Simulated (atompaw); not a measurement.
# iron (Fe) PAW (atompaw): all-electron and pseudo phase curves

- Element: iron
- Generator: atompaw 4.2.0.5
- Type: PAW
- Functional: PBE
- Relativity: scalar-relativistic
- Frozen core: [Ne]
- Valence charge: 16
- Reference configuration: 3s2 3p6 3d6 4s2 4p0
- Partial waves: 3s (bound): rc 1.05 bohr; 4s (bound): rc 1.25 bohr; 3p (bound): rc 1.35 bohr; 4p (bound, empty): rc 1.80 bohr; 3d (bound): rc 1.80 bohr; 3d channel at 3.1 Ry: rc 1.80 bohr
- Local potential: troulliermartins scheme with l = 3 at 0 Ry, radius 1.60 bohr
- Core correction: smooth core density matched at 1.00 bohr
- Augmentation charge: sinc compensation charge, radius 1.30 bohr; PAW radius 1.80 bohr; waves and projectors: custom rrkj gramschmidtortho

The phase is arctan(r·u′/u) with u = r·R(r), unwrapped; energies in Ry, scanned from -9 to 5 Ry. A pole is an energy at which the radial function vanishes at the test radius. The pseudo phase is shifted by a multiple of π to meet the all-electron one at the reference energy, and phase errors are pseudo minus all-electron; the curves can meet again beyond the range given. Levels narrower than the energy grid can be missing from the lists of poles.

| channel | radius (bohr) | reference energy (Ry) | poles, all-electron | poles, pseudo | unbroken range about the reference energy with phases within 0.05 rad | phase error 1 Ry above the reference energy (rad) |
| --- | --- | --- | --- | --- | --- | --- |
| s | 1.81 | -0.39 | -6.76 | -6.76 | the whole range | +0.001 |
| p | 1.81 | -0.10 | -4.16 | -4.16 | the whole range | +0.002 |
| d | 1.81 | -0.55 | 0.07 | 0.07 | the whole range | -0.001 |

Phases in the s channel:

| E (Ry) | all-electron | pseudo |
| --- | --- | --- |
| -9.00 | 1.345 | 1.345 |
| -8.76 | 1.338 | 1.338 |
| -8.52 | 1.329 | 1.329 |
| -8.28 | 1.317 | 1.317 |
| -8.04 | 1.301 | 1.301 |
| -7.80 | 1.277 | 1.277 |
| -7.56 | 1.233 | 1.234 |
| -7.32 | 1.123 | 1.123 |
| -7.08 | 0.286 | 0.287 |
| -6.84 | -1.484 | -1.484 |
| -6.60 | -1.653 | -1.653 |
| -6.36 | -1.708 | -1.708 |
| -6.12 | -1.738 | -1.738 |
| -5.88 | -1.758 | -1.758 |
| -5.64 | -1.773 | -1.773 |
| -5.40 | -1.786 | -1.786 |
| -5.16 | -1.798 | -1.797 |
| -4.92 | -1.808 | -1.808 |
| -4.68 | -1.819 | -1.819 |
| -4.44 | -1.830 | -1.830 |
| -4.20 | -1.841 | -1.841 |
| -3.96 | -1.852 | -1.852 |
| -3.72 | -1.864 | -1.864 |
| -3.48 | -1.877 | -1.877 |
| -3.24 | -1.891 | -1.891 |
| -3.00 | -1.906 | -1.906 |
| -2.76 | -1.923 | -1.923 |
| -2.52 | -1.942 | -1.942 |
| -2.28 | -1.963 | -1.962 |
| -2.04 | -1.986 | -1.986 |
| -1.80 | -2.014 | -2.013 |
| -1.56 | -2.045 | -2.045 |
| -1.32 | -2.082 | -2.082 |
| -1.08 | -2.126 | -2.126 |
| -0.84 | -2.179 | -2.179 |
| -0.60 | -2.244 | -2.244 |
| -0.36 | -2.324 | -2.324 |
| -0.12 | -2.426 | -2.426 |
| 0.12 | -2.556 | -2.556 |
| 0.36 | -2.721 | -2.721 |
| 0.60 | -2.924 | -2.924 |
| 0.84 | -3.159 | -3.158 |
| 1.08 | -3.405 | -3.404 |
| 1.32 | -3.635 | -3.633 |
| 1.56 | -3.830 | -3.829 |
| 1.80 | -3.987 | -3.985 |
| 2.04 | -4.111 | -4.109 |
| 2.28 | -4.208 | -4.206 |
| 2.52 | -4.285 | -4.283 |
| 2.76 | -4.348 | -4.346 |
| 3.00 | -4.399 | -4.397 |
| 3.24 | -4.441 | -4.439 |
| 3.48 | -4.477 | -4.475 |
| 3.72 | -4.508 | -4.506 |
| 3.96 | -4.535 | -4.533 |
| 4.20 | -4.558 | -4.556 |
| 4.44 | -4.579 | -4.577 |
| 4.68 | -4.598 | -4.596 |
| 4.92 | -4.614 | -4.612 |

The atompaw run behind this took 13 s of wall time on one thread (processor not recorded).
